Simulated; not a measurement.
The gradient vanishes at this geometry of CH6AlN, reached from a start meant as CH6AlN (point group Cs).

```xyz
9

C      0.3306    -0.3904     0.6322
Al    -1.3160     0.4964    -0.2265
N      1.4259    -0.3920    -0.0706
H     -2.3994    -0.6985    -0.3386
H     -1.6797     1.7139     0.7732
H     -0.5241     0.8964    -1.6063
H      0.4598    -0.8803     1.6104
H      1.3839     0.0491    -0.9998
H      2.3189    -0.7947     0.2262
```
Charge 0, spin multiplicity 1.

**Question.** Minimum or saddle, according to PBE/def2-TZVP, restricted?

**Answer.** Minimum. Vibrational wavenumbers (cm⁻¹): 105, 198, 318, 419, 577, 618, 693, 714, 736, 834, 1047, 1095 (the lowest ones). Another start of this set ends 63.0 kcal/mol lower at this level (the intended structure, SMILES [CH3][AlH][NH2]; Cs).
